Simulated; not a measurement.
System: C2H2B, charge 0, doublet. C2H2B (SMILES BC#[C], doublet).
B3LYP-D3(BJ)/def2-TZVP minimum from the program:
```
B
C 1 1.4650
C 2 1.2829 1 167.84
H 1 1.1909 2 120.71 3 0.00
H 1 1.1935 4 120.07 2 180.00
```
Charge 0, spin multiplicity 2.

Total energies in cc-pVDZ, 13 correlated electrons, 3 frozen orbitals. Open shells are spin-unrestricted; no spin-orbit coupling. Cores are frozen in correlated methods. No relativity. The UHF reference of C2H2B (BC#[C], doublet) is spin-contaminated (<S^2> up to 0.03 over the pure value in the sets run). It is also a poor start for coupled cluster: the largest single-excitation amplitude is 0.41 in CCSD and 0.64 in CCSDT. The perturbative (T) and (Q) steps are therefore less sure here than in well-behaved molecules, and CCSDT(Q) serves as a level to compare with, not as the exact energy.

| method | program | energy (Eh) | minus CCSDT(Q) (mEh) |
|---|---|---|---|
| HF | unnamed code | -101.42681 | 337.97 |
| MP2 | unnamed code | -101.70465 | 60.13 |
| CCSD | unnamed code | -101.74651 | 18.27 |
| CCSD(T) | unnamed code | -101.76002 | 4.76 |
| CCSDT(Q) | unnamed code | -101.76478 | 0.00 |

Rough core times of the program's runs on a shared machine: CCSD(T) 30 s, CCSDT(Q) 5 min.
